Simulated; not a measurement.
The numbers below are computed, except where a source is named.
Species: Cs4+. Configuration: [Kr] 4d10 5s2 5p3. Level of theory: Dirac Kohn-Sham, LDA (Slater exchange, Perdew-Wang correlation), spin-unpolarised, spherical densities, point nucleus; open shells are shared between the two j in proportion to 2j + 1 (a radial shooting solver on a logarithmic mesh with Libxc functionals).

Normalised radial functions P(r) = r R(r) (large component), r in bohr:

r,4d3/2,4f5/2
0.002428,0.0001,0.0000
0.003681,0.0002,0.0000
0.00558,0.0006,0.0000
0.008526,0.0017,0.0000
0.01292,0.0052,0.0000
0.01959,0.0151,0.0001
0.0297,0.0422,0.0005
0.04538,0.1109,0.0021
0.06879,0.2528,0.0081
0.1043,0.4777,0.0286
0.1581,0.6682,0.0870
0.2416,0.5065,0.2232
0.3662,-0.2158,0.4489
0.5551,-1.0398,0.6956
0.8415,-1.1477,0.8184
1.276,-0.6070,0.7524
1.949,-0.1443,0.5311
2.955,-0.0124,0.2495
4.479,-0.0002,0.0572

4d3/2: eigenvalue -118.75 eV, 1 radial node at r = 0.331 bohr, <r> = 0.826 bohr, 90 % of the charge inside 1.25 bohr. 4f5/2 (empty): eigenvalue -31.237 eV, 0 radial nodes, <r> = 1.36 bohr, 90 % of the charge inside 2.34 bohr.

Run time: the calculation behind this took 0.16 s on one thread (processor not recorded).
